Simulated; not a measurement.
Values are calculated unless marked as measured or tabulated.
Species: Cd III. Configuration: [Kr] 4d10 (the NIST ground configuration). Code: a radial shooting solver on a logarithmic mesh with Libxc functionals. Model: Dirac Kohn-Sham, PBE, spin-unpolarised, spherical densities, finite nucleus; Fermi nuclear charge, rms radius 4.6087 fm.

Unscreened Slater integrals over Kohn-Sham orbitals (cm^-1). Large and small components are both included.

F0(4d5/2,4d5/2): 158430
F2(4d5/2,4d5/2): 78498
F4(4d5/2,4d5/2): 51200
F0(4d5/2,4d3/2): 159480
F2(4d5/2,4d3/2): 79024
G2(4d5/2,4d3/2): 78977
G4(4d5/2,4d3/2): 51528
F0(4d5/2,4p3/2): 177160
F2(4d5/2,4p3/2): 87277
G1(4d5/2,4p3/2): 110090
G3(4d5/2,4p3/2): 67241
F0(4d5/2,4p1/2): 179270
G3(4d5/2,4p1/2): 66664
F0(4d3/2,4d3/2): 160540
F2(4d3/2,4d3/2): 79577
F0(4d3/2,4p3/2): 178600
F2(4d3/2,4p3/2): 88319
G1(4d3/2,4p3/2): 111670
G3(4d3/2,4p3/2): 68244
F0(4d3/2,4p1/2): 180770
G1(4d3/2,4p1/2): 111060
F0(4p3/2,4p3/2): 203640
F2(4p3/2,4p3/2): 106600
F0(4p3/2,4p1/2): 206870
G2(4p3/2,4p1/2): 107940
F0(4p1/2,4p1/2): 210290

The run behind this needed 0.1 s of wall time on one thread (processor not recorded).
